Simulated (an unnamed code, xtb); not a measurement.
A geometry optimisation of Cl2FH3NOSi+ with r2SCAN-D4/def2-SVP

The starting geometry of this gas-phase singlet has its atoms placed at random.

```xyz
9

Cl    2.3151    0.0696    0.1650
Cl   -0.1481   -0.6993    0.4715
F     0.9042    0.1886   -1.4950
N    -1.0065    1.2694    0.3362
O    -1.4656   -0.3318    1.9809
Si    0.8524    1.1857    0.9994
H     2.0269   -1.0769    0.4180
H     0.8111   -1.8345   -0.3015
H    -1.3729    1.3952    1.3755
```

Task: Guess where an optimisation with r2SCAN-D4/def2-SVP ends from this start.

Result: It falls apart into ClFH2NOSi + ClH (formulas without charges). Distances that change by over a tenth: Cl2–O5 (2.04 → 3.08 Å). Contacts that open: Cl1–Si6 (2.02 → 4.19 Å). Contacts that close: Cl2–H8 (1.68 → 1.39 Å), F3–Si6 (2.69 → 1.61 Å), N4–O5 (2.34 → 1.20 Å).

The energy falls by 16.34 eV over 42 steps:

```json
{"step": "1", "E − E(last) (eV)": "16.344"}
{"step": "6", "E − E(last) (eV)": "7.434"}
{"step": "10", "E − E(last) (eV)": "1.656"}
{"step": "15", "E − E(last) (eV)": "0.290"}
{"step": "19", "E − E(last) (eV)": "0.166"}
{"step": "24", "E − E(last) (eV)": "0.085"}
{"step": "28", "E − E(last) (eV)": "0.060"}
{"step": "33", "E − E(last) (eV)": "0.029"}
{"step": "37", "E − E(last) (eV)": "0.002"}
{"step": "42", "E − E(last) (eV)": "0.000"}
```

Final geometry (Å):

```yaml
atoms:
  - { symbol: Cl, position_ang: [3.2097, -1.3518, -0.6791] }
  - { symbol: Cl, position_ang: [0.1583, -1.1725, 0.4641] }
  - { symbol: F, position_ang: [0.2930, 1.6433, -0.6806] }
  - { symbol: N, position_ang: [-1.6950, 1.0878, 1.0854] }
  - { symbol: O, position_ang: [-2.2797, 0.2381, 1.7046] }
  - { symbol: Si, position_ang: [0.2448, 1.1715, 0.8626] }
  - { symbol: H, position_ang: [3.7399, -2.1514, 0.1937] }
  - { symbol: H, position_ang: [1.4609, -1.3058, -0.0034] }
  - { symbol: H, position_ang: [-2.2152, 2.0067, 1.0026] }
```

From the same start GFN2-xTB ends elsewhere, differing in Cl1–Si6 (2.23 against 4.19 Å here), Cl2–O5 (2.03 against 3.08 Å here), Cl2–Si6 (3.37 against 2.38 Å here), N4–O5 (2.28 against 1.20 Å here), O5–Si6 (1.58 against 2.82 Å here).

From so rough a start the end depends on the optimiser's path, so another program may land elsewhere. No frequencies were run, so the end isn't proven a minimum. Run with the unnamed code, 73 s on 2 threads of Intel(R) Xeon(R) 6975P-C (Granite Rapids), on a shared host.
